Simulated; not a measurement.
**Nudged elastic band run: AlCl4H3OSn**

Input:

```yaml
crystal:
  periodic: [false, false, false]
  atoms:
    - { symbol: Sn, position_ang: [-0.203621, 0.318882, 0.294395] }
    - { symbol: Cl, position_ang: [0.310453, 0.948939, 2.499674] }
    - { symbol: Cl, position_ang: [1.551022, -1.087084, -0.220938] }
    - { symbol: Cl, position_ang: [-0.366997, 2.353259, -0.780322] }
    - { symbol: Cl, position_ang: [-1.57725, -0.790303, -1.784333] }
    - { symbol: O, position_ang: [-1.955443, -0.505783, 0.98249] }
    - { symbol: Al, position_ang: [-3.167521, -1.305669, -0.230314] }
    - { symbol: H, position_ang: [-3.234062, -2.851701, 0.04922] }
    - { symbol: H, position_ang: [-4.436372, -0.384987, -0.366103] }
    - { symbol: H, position_ang: [-2.10071, -0.433751, 1.920131] }
basis:
  gaussian: { orbitals: def2-SVP }
hamiltonian:
  xc: hf
neb:
  order_check: false
  images: 5
  f_tol: 0.03
  max_iterations: 60
  final_atoms:
    - { symbol: Sn, position_ang: [-0.20328587, -0.11405476, -1.01642573] }
    - { symbol: Cl, position_ang: [-2.44900419, 0.38670363, 2.85032548] }
    - { symbol: Cl, position_ang: [1.64996919, -1.49540154, -1.03878455] }
    - { symbol: Cl, position_ang: [0.29061397, 1.76911501, 0.27825756] }
    - { symbol: Cl, position_ang: [-0.6766689, 0.56606031, -3.17459383] }
    - { symbol: O, position_ang: [-1.68931354, -0.94228212, -0.19498239] }
    - { symbol: Al, position_ang: [-3.08689167, -1.45451035, 0.6532158] }
    - { symbol: H, position_ang: [-2.98112319, -2.7567536, 1.52707149] }
    - { symbol: H, position_ang: [-4.45204724, -0.77586661, 0.26546225] }
    - { symbol: H, position_ang: [-1.58274956, 1.07879202, 2.21435393] }
  initial_path:
    images:
      - { positions_ang: [[-0.203621, 0.318882, 0.294395], [0.310453, 0.948939, 2.499674], [1.551022, -1.087084, -0.220938], [-0.366997, 2.353259, -0.780322], [-1.57725, -0.790303, -1.784333], [-1.955443, -0.505783, 0.98249], [-3.167521, -1.305669, -0.230314], [-3.234062, -2.851701, 0.04922], [-4.436372, -0.384987, -0.366103], [-2.10071, -0.433751, 1.920131]] }
      - { positions_ang: [[-0.1274692, 0.18796745, 0.21768215], [0.17163314, 0.63444705, 2.6064533], [1.81088143, -0.79024291, -0.35611595], [-0.57164814, 2.20775078, -0.80172567], [-1.43770718, -1.19722116, -1.43619089], [-2.01997673, -0.32363992, 0.87880798], [-3.26819604, -1.16554889, -0.1807431], [-3.23791522, -2.6929105, -0.1291811], [-4.57455996, -0.32565026, -0.35649424], [-1.92554312, -0.27314965, 1.92140753]] }
      - { positions_ang: [[-0.0513174, 0.05705289, 0.14096929], [0.03281328, 0.3199551, 2.71323261], [2.07074087, -0.49340182, -0.4912939], [-0.77629928, 2.06224256, -0.82312935], [-1.29816435, -1.60413932, -1.08804877], [-2.08451046, -0.14149683, 0.77512596], [-3.36887108, -1.02542877, -0.13117221], [-3.24176843, -2.53411999, -0.3075822], [-4.71274791, -0.26631351, -0.34688548], [-1.75037624, -0.1125483, 1.92268405]] }
      - { positions_ang: [[0.0248344, -0.07386166, 0.06425644], [-0.10600658, 0.00546314, 2.82001191], [2.3306003, -0.19656073, -0.62647185], [-0.98095041, 1.91673434, -0.84453302], [-1.15862153, -2.01105747, -0.73990666], [-2.14904419, 0.04064625, 0.67144394], [-3.46954612, -0.88530866, -0.08160131], [-3.24562165, -2.37532949, -0.4859833], [-4.85093587, -0.20697677, -0.33727673], [-1.57520935, 0.04805305, 1.92396058]] }
      - { positions_ang: [[-0.05120569, -0.08725936, -0.29597095], [-0.88700578, 0.13254331, 2.83011643], [2.10372326, -0.62950767, -0.76390942], [-0.55709562, 1.8675279, -0.47026949], [-0.99797065, -1.15201821, -1.55146905], [-1.99580064, -0.28699654, 0.38263516], [-3.34199464, -1.07504255, 0.16333773], [-3.1574555, -2.50247086, 0.18503496], [-4.71797299, -0.39660672, -0.13636373], [-1.57772275, 0.39163271, 2.02075836]] }
      - { positions_ang: [[-0.12724578, -0.10065706, -0.65619834], [-1.66800498, 0.25962347, 2.84022095], [1.87684622, -1.0624546, -0.90134698], [-0.13324083, 1.81832145, -0.09600597], [-0.83731978, -0.29297895, -2.36303144], [-1.84255709, -0.61463933, 0.09382638], [-3.21444315, -1.26477645, 0.40827676], [-3.06928934, -2.62961223, 0.85605323], [-4.58501012, -0.58623666, 0.06454926], [-1.58023615, 0.73521236, 2.11755615]] }
      - { positions_ang: [[-0.20328587, -0.11405476, -1.01642573], [-2.44900419, 0.38670363, 2.85032548], [1.64996919, -1.49540154, -1.03878455], [0.29061397, 1.76911501, 0.27825756], [-0.6766689, 0.56606031, -3.17459383], [-1.68931354, -0.94228212, -0.19498239], [-3.08689167, -1.45451035, 0.6532158], [-2.98112319, -2.7567536, 1.52707149], [-4.45204724, -0.77586661, 0.26546225], [-1.58274956, 1.07879202, 2.21435393]] }
```

Run as:

```bash
$ dft run input.yaml --threads 4 --pin off --max-ram 5120MiB --backend cpu --events-out ev --progress --plain --runs-dir out
```

Output, in part (warnings, iteration lines):

```
NEB end point (image 0): max|allowed force component| = 2.977e-2 eV/Å (the criterion of neb.relax_end_points is 1.000e-2)
NEB end point (image 6): max|allowed force component| = 9.138e-3 eV/Å (the criterion of neb.relax_end_points is 1.000e-2)
NEB iter   1: max|band force component| = 4.100e1 eV/Å  barrier→ = 14.8592 eV  barrier← = 13.8118 eV  Δτ_max = 0.2000 Å  (215 SCF iters)
NEB iter   2: max|band force component| = 9.762e0 eV/Å  barrier→ = 5.0269 eV  barrier← = 3.9795 eV  Δτ_max = 0.2000 Å  (166 SCF iters)
NEB iter   3: max|band force component| = 8.400e0 eV/Å  barrier→ = 3.2147 eV  barrier← = 2.1673 eV  Δτ_max = 0.1995 Å  (160 SCF iters)
NEB iter   4: max|band force component| = 3.287e0 eV/Å  barrier→ = 2.6656 eV  barrier← = 1.6182 eV  Δτ_max = 0.1996 Å  (157 SCF iters)
NEB iter   5: max|band force component| = 3.778e0 eV/Å  barrier→ = 2.6676 eV  barrier← = 1.6202 eV  Δτ_max = 0.2000 Å  (145 SCF iters)
NEB iter   6: max|band force component| = 3.838e0 eV/Å  barrier→ = 2.7617 eV  barrier← = 1.7143 eV  Δτ_max = 0.2000 Å  (145 SCF iters)
NEB iter   7: max|band force component| = 3.353e0 eV/Å  barrier→ = 3.0180 eV  barrier← = 1.9706 eV  Δτ_max = 0.1935 Å  (150 SCF iters)
NEB iter   8: max|band force component| = 2.961e0 eV/Å  barrier→ = 2.9446 eV  barrier← = 1.8972 eV  Δτ_max = 0.1959 Å  (144 SCF iters)
NEB iter   9: max|band force component| = 2.360e0 eV/Å  barrier→ = 2.7293 eV  barrier← = 1.6818 eV  Δτ_max = 0.2000 Å  (156 SCF iters)
NEB iter  10: max|band force component| = 2.308e0 eV/Å  barrier→ = 2.4449 eV  barrier← = 1.3975 eV  Δτ_max = 0.2000 Å  (156 SCF iters)
NEB iter  11: max|band force component| = 2.845e0 eV/Å  barrier→ = 2.3775 eV  barrier← = 1.3301 eV  Δτ_max = 0.0992 Å  (160 SCF iters)
NEB iter  12: max|band force component| = 2.704e0 eV/Å  barrier→ = 2.2399 eV  barrier← = 1.1925 eV  Δτ_max = 0.1023 Å  (150 SCF iters)
NEB iter  13: max|band force component| = 2.360e0 eV/Å  barrier→ = 2.1367 eV  barrier← = 1.0893 eV  Δτ_max = 0.1004 Å  (149 SCF iters)
NEB iter  14: max|band force component| = 2.249e0 eV/Å  barrier→ = 2.0016 eV  barrier← = 0.9542 eV  Δτ_max = 0.1001 Å  (155 SCF iters)
NEB iter  15: max|band force component| = 1.549e0 eV/Å  barrier→ = 1.8025 eV  barrier← = 0.7551 eV  Δτ_max = 0.0995 Å  (156 SCF iters)
NEB iter  16: max|band force component| = 1.167e0 eV/Å  barrier→ = 1.5823 eV  barrier← = 0.5349 eV  Δτ_max = 0.0993 Å  (150 SCF iters)
NEB iter  17: max|band force component| = 5.989e-1 eV/Å  barrier→ = 1.4277 eV  barrier← = 0.3803 eV  Δτ_max = 0.1976 Å  (150 SCF iters)
NEB iter  18: max|band force component| = 5.173e-1 eV/Å  barrier→ = 1.3578 eV  barrier← = 0.3104 eV  Δτ_max = 0.1999 Å  (157 SCF iters)
NEB iter  19: max|band force component| = 5.097e-1 eV/Å  barrier→ = 1.3266 eV  barrier← = 0.2792 eV  Δτ_max = 0.1974 Å  (148 SCF iters)
NEB iter  20: max|band force component| = 6.755e-1 eV/Å  barrier→ = 1.3102 eV  barrier← = 0.2628 eV  Δτ_max = 0.1012 Å  (159 SCF iters)
NEB iter  21: max|band force component| = 6.676e-1 eV/Å  barrier→ = 1.3056 eV  barrier← = 0.2581 eV  Δτ_max = 0.1007 Å  (163 SCF iters)
NEB iter  22: max|band force component| = 4.116e-1 eV/Å  barrier→ = 1.3041 eV  barrier← = 0.2567 eV  CI = image 2  Δτ_max = 0.1002 Å  (157 SCF iters)
NEB iter  23: max|band force component| = 4.903e-1 eV/Å  barrier→ = 1.2974 eV  barrier← = 0.2500 eV  CI = image 2  Δτ_max = 0.0505 Å  (160 SCF iters)
NEB iter  24: max|band force component| = 4.054e-1 eV/Å  barrier→ = 1.2912 eV  barrier← = 0.2437 eV  CI = image 2  Δτ_max = 0.0505 Å  (164 SCF iters)
NEB iter  25: max|band force component| = 2.519e-1 eV/Å  barrier→ = 1.2883 eV  barrier← = 0.2409 eV  CI = image 2  Δτ_max = 0.0503 Å  (162 SCF iters)
NEB iter  26: max|band force component| = 1.803e-1 eV/Å  barrier→ = 1.2860 eV  barrier← = 0.2386 eV  CI = image 2  Δτ_max = 0.0507 Å  (163 SCF iters)
NEB iter  27: max|band force component| = 1.785e-1 eV/Å  barrier→ = 1.2808 eV  barrier← = 0.2334 eV  CI = image 2  Δτ_max = 0.0504 Å  (162 SCF iters)
NEB iter  28: max|band force component| = 1.354e-1 eV/Å  barrier→ = 1.2796 eV  barrier← = 0.2322 eV  CI = image 2  Δτ_max = 0.0500 Å  (164 SCF iters)
NEB iter  29: max|band force component| = 1.167e-1 eV/Å  barrier→ = 1.2747 eV  barrier← = 0.2273 eV  CI = image 2  Δτ_max = 0.0501 Å  (161 SCF iters)
NEB iter  30: max|band force component| = 9.649e-2 eV/Å  barrier→ = 1.2722 eV  barrier← = 0.2248 eV  CI = image 2  Δτ_max = 0.0500 Å  (165 SCF iters)
NEB iter  31: max|band force component| = 1.150e-1 eV/Å  barrier→ = 1.2694 eV  barrier← = 0.2220 eV  CI = image 2  Δτ_max = 0.0250 Å  (165 SCF iters)
NEB iter  32: max|band force component| = 1.034e-1 eV/Å  barrier→ = 1.2682 eV  barrier← = 0.2208 eV  CI = image 2  Δτ_max = 0.0251 Å  (154 SCF iters)
NEB iter  33: max|band force component| = 9.851e-2 eV/Å  barrier→ = 1.2670 eV  barrier← = 0.2196 eV  CI = image 2  Δτ_max = 0.0251 Å  (164 SCF iters)
NEB iter  34: max|band force component| = 1.497e-1 eV/Å  barrier→ = 1.2662 eV  barrier← = 0.2188 eV  CI = image 2  Δτ_max = 0.0250 Å  (164 SCF iters)
NEB iter  35: max|band force component| = 1.863e-1 eV/Å  barrier→ = 1.2655 eV  barrier← = 0.2180 eV  CI = image 2  Δτ_max = 0.0502 Å  (152 SCF iters)
NEB iter  36: max|band force component| = 2.791e-1 eV/Å  barrier→ = 1.2650 eV  barrier← = 0.2176 eV  CI = image 2  Δτ_max = 0.1007 Å  (152 SCF iters)
NEB iter  37: max|band force component| = 4.455e-1 eV/Å  barrier→ = 1.2670 eV  barrier← = 0.2195 eV  CI = image 2  Δτ_max = 0.1993 Å  (150 SCF iters)
NEB iter  38: max|band force component| = 8.996e-1 eV/Å  barrier→ = 1.2951 eV  barrier← = 0.2476 eV  CI = image 2  Δτ_max = 0.2000 Å  (159 SCF iters)
NEB iter  39: max|band force component| = 1.793e0 eV/Å  barrier→ = 1.4313 eV  barrier← = 0.3839 eV  CI = image 2  Δτ_max = 0.2000 Å  (161 SCF iters)
NEB iter  40: max|band force component| = 2.507e0 eV/Å  barrier→ = 1.6871 eV  barrier← = 0.6397 eV  CI = image 2  Δτ_max = 0.2000 Å  (160 SCF iters)
NEB iter  41: max|band force component| = 2.546e0 eV/Å  barrier→ = 2.0902 eV  barrier← = 1.0428 eV  CI = image 2  Δτ_max = 0.2000 Å  (162 SCF iters)
NEB iter  42: max|band force component| = 1.239e0 eV/Å  barrier→ = 2.2129 eV  barrier← = 1.1655 eV  CI = image 2  Δτ_max = 0.2000 Å  (163 SCF iters)
NEB iter  43: max|band force component| = 1.115e0 eV/Å  barrier→ = 2.0911 eV  barrier← = 1.0437 eV  CI = image 2  Δτ_max = 0.0994 Å  (163 SCF iters)
NEB iter  44: max|band force component| = 5.072e-1 eV/Å  barrier→ = 2.0208 eV  barrier← = 0.9734 eV  CI = image 2  Δτ_max = 0.1984 Å  (147 SCF iters)
NEB iter  45: max|band force component| = 3.272e-1 eV/Å  barrier→ = 1.9657 eV  barrier← = 0.9183 eV  CI = image 2  Δτ_max = 0.1976 Å  (158 SCF iters)
NEB iter  46: max|band force component| = 2.711e-1 eV/Å  barrier→ = 1.9457 eV  barrier← = 0.8983 eV  CI = image 2  Δτ_max = 0.1968 Å  (160 SCF iters)
NEB iter  47: max|band force component| = 2.873e-1 eV/Å  barrier→ = 1.9353 eV  barrier← = 0.8879 eV  CI = image 2  Δτ_max = 0.0995 Å  (161 SCF iters)
NEB iter  48: max|band force component| = 3.406e-1 eV/Å  barrier→ = 1.9233 eV  barrier← = 0.8759 eV  CI = image 2  Δτ_max = 0.0505 Å  (161 SCF iters)
NEB iter  49: max|band force component| = 1.913e-1 eV/Å  barrier→ = 1.9165 eV  barrier← = 0.8691 eV  CI = image 2  Δτ_max = 0.0503 Å  (164 SCF iters)
NEB iter  50: max|band force component| = 1.658e-1 eV/Å  barrier→ = 1.9110 eV  barrier← = 0.8636 eV  CI = image 2  Δτ_max = 0.0501 Å  (163 SCF iters)
NEB iter  51: max|band force component| = 1.277e-1 eV/Å  barrier→ = 1.9071 eV  barrier← = 0.8597 eV  CI = image 2  Δτ_max = 0.0503 Å  (165 SCF iters)
NEB iter  52: max|band force component| = 8.641e-2 eV/Å  barrier→ = 1.9046 eV  barrier← = 0.8572 eV  CI = image 2  Δτ_max = 0.0503 Å  (164 SCF iters)
NEB iter  53: max|band force component| = 5.994e-2 eV/Å  barrier→ = 1.9029 eV  barrier← = 0.8555 eV  CI = image 2  Δτ_max = 0.0504 Å  (165 SCF iters)
NEB iter  54: max|band force component| = 5.013e-2 eV/Å  barrier→ = 1.9020 eV  barrier← = 0.8545 eV  CI = image 2  Δτ_max = 0.0496 Å  (164 SCF iters)
NEB iter  55: max|band force component| = 3.856e-2 eV/Å  barrier→ = 1.9016 eV  barrier← = 0.8541 eV  CI = image 2  Δτ_max = 0.0495 Å  (152 SCF iters)
NEB iter  56: max|band force component| = 3.646e-2 eV/Å  barrier→ = 1.9013 eV  barrier← = 0.8539 eV  CI = image 2  Δτ_max = 0.0502 Å  (154 SCF iters)
NEB iter  57: max|band force component| = 7.767e-2 eV/Å  barrier→ = 1.9012 eV  barrier← = 0.8538 eV  CI = image 2  Δτ_max = 0.0251 Å  (154 SCF iters)
NEB iter  58: max|band force component| = 6.425e-2 eV/Å  barrier→ = 1.9012 eV  barrier← = 0.8537 eV  CI = image 2  Δτ_max = 0.0251 Å  (156 SCF iters)
NEB iter  59: max|band force component| = 8.456e-2 eV/Å  barrier→ = 1.9011 eV  barrier← = 0.8537 eV  CI = image 2  Δτ_max = 0.0125 Å  (156 SCF iters)
NEB iter  60: max|band force component| = 7.736e-2 eV/Å  barrier→ = 1.9011 eV  barrier← = 0.8537 eV  CI = image 2  Δτ_max = 0.0125 Å  (135 SCF iters)
Error: NEB band did not converge after 60 iterations: max|band force component| = 7.74e-2 eV/Å (threshold 3.0e-2); raise `neb.max_iterations` in a new run, which can start from the last band evaluated (`neb.initial_path`, with `crystal.atoms` and `neb.final_atoms` set to its first and last images), …
```

The run ended unconverged. The band didn't meet its force threshold, so its energies are provisional: the largest band force was still 0.08 eV/Å, and over the last iterations the top stayed at 1.90 eV. Neighbouring images lie up to 1.9 Å apart, so the band is torn or far too coarse. The orbitals stay closed-shell, which can raise the energy where a bond breaks towards radicals; this wasn't checked here.

Final band (atoms are numbered from 1 in the order of the input):

```json
{"image": "0", "path coordinate (Å)": "0.00", "energy (eV)": "0.00", "Sn1–Cl2 (Å)": "2.35", "Cl5–Al7 (Å)": "2.28", "O6–H10 (Å)": "0.95"}
{"image": "1", "path coordinate (Å)": "1.87", "energy (eV)": "0.71", "Sn1–Cl2 (Å)": "2.40", "Cl5–Al7 (Å)": "2.87", "O6–H10 (Å)": "0.95"}
{"image": "2", "path coordinate (Å)": "3.74", "energy (eV)": "1.90", "Sn1–Cl2 (Å)": "2.95", "Cl5–Al7 (Å)": "3.95", "O6–H10 (Å)": "1.24"}
{"image": "3", "path coordinate (Å)": "5.29", "energy (eV)": "1.25", "Sn1–Cl2 (Å)": "4.16", "Cl5–Al7 (Å)": "4.35", "O6–H10 (Å)": "2.22"}
{"image": "4", "path coordinate (Å)": "6.83", "energy (eV)": "1.21", "Sn1–Cl2 (Å)": "4.30", "Cl5–Al7 (Å)": "4.76", "O6–H10 (Å)": "2.97"}
{"image": "5", "path coordinate (Å)": "8.38", "energy (eV)": "1.08", "Sn1–Cl2 (Å)": "4.31", "Cl5–Al7 (Å)": "5.09", "O6–H10 (Å)": "3.31"}
{"image": "6", "path coordinate (Å)": "9.92", "energy (eV)": "1.05", "Sn1–Cl2 (Å)": "4.50", "Cl5–Al7 (Å)": "4.95", "O6–H10 (Å)": "3.15"}
```

The run took 10 min on 4 threads of Arm Neoverse V2, on a shared host, peak memory 0.48 GiB.
